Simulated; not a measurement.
`OC(F)[SiH3]` + H₂O → `OC(O)F` + SiH₄ at 500 K and 1 bar (formal hydrolysis of a C–Si bond).

Gas-phase electronic energies from the program, PBE0-D4/def2-TZVP geometries. CCSD(T)/CBS adds triple-zeta CCSD(T) − MP2 to the extrapolated MP2 energy (def2 sets, frozen cores). This one scheme is used for every species. Each species was taken in one conformer, which may not be the lowest.

```csv
species,CCSD(T)/CBS energy (Eh),H − E (kJ/mol),S (J/(mol·K))
`OC(F)[SiH3]`,-505.08050,194.4,366.3
H₂O,-76.37941,73.2,206.3
`OC(O)F`,-289.99766,160.4,320.1
SiH₄,-291.46306,102.4,230.9
```

H − E and S are ideal-gas, rigid-rotor, harmonic terms from PBE0-D4/def2-TZVP, for one conformer and one mirror image of each species. 1 Eh = 2625.50 kJ/mol, R = 8.31446 J/(mol·K).

Problem. By hand: ΔE, ΔH, ΔS and ΔG.

Solution. ΔE = (-289.99766) + (-291.46306) − (-505.08050) − (-76.37941) = -0.00081 Eh = -2.1 kJ/mol. Δ(H − E) = 160.4 + 102.4 − 194.4 − 73.2 = -4.8, so ΔH = -6.9 kJ/mol. ΔS = 320.1 + 230.9 − 366.3 − 206.3 = -21.6 J/(mol·K). ΔG = -6.9 − 500 × (-21.6)/1000 = 3.9 kJ/mol.

Problem. By hand: the equilibrium constant, and the temperature at which ΔG would vanish if ΔH and ΔS stayed fixed.

Solution. log₁₀ K = −ΔG/(RT ln 10) = -0.4. ΔG = 0 at ΔH/ΔS = 319 K, though so small a ΔH makes that figure unsure.

TΔS isn't small against ΔH here. The sign of ΔG lies within the doubt. A doubt of 5 kJ/mol in ΔE shifts log₁₀ K by 0.5 here. Other conformers and mirror images would add mixing entropy, several J/(mol·K) or more a flexible species. These are equilibria of isolated gas molecules and say nothing of rates. Largest T1 diagnostic: 0.012 (customary marks: 0.02 for closed shells, 0.045 for open ones).

Wall times of runs on species here (3 to 9 atoms): PBE0-D4/def2-TZVP relaxation (4 runs), 0.8 to 28 s each; PBE0-D4/def2-TZVP vibrational analysis (4 runs), 0.8 s to 2.2 min each. They ran on 2 threads of Arm Neoverse V1 (where recorded). Some hosts were shared, so the times are rough. The program was a development build.
